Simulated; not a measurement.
Results at the PBE0-D4/def2-TZVP geometry: HOMO energy (PBE0/def2-TZVPP) -7.21 eV; HOMO–LUMO gap (B3LYP/def2-TZVPP) 5.70 eV; LUMO energy (PBE/def2-TZVPP) -1.95 eV.

Each molecule was computed in one conformer, which needn't be the lowest.

**Question.** Which molecule gave them?
A. `OCCBF`
B. `O[Si]1(F)O[SiH2]1`
C. `BC(C)(F)Cl`
D. `C=C([SiH3])S`

**Answer.** B. The others give `BC(C)(F)Cl`: -8.85, 7.48, -1.95; `C=C([SiH3])S`: -6.69, 5.73, -1.49; `OCCBF`: -7.91, 6.71, -1.73.

B3LYP here is the variant with VWN-RPA as its local correlation; programs differ in this.

Wall-clock times of runs on species here: PBE0-D4/def2-TZVP vibrational analysis (3 runs), 2.3 to 2.9 min each. They ran on 2 to 4 threads of Arm Neoverse V1 or Arm Neoverse V2 (where recorded). Some shared hosts; development build.
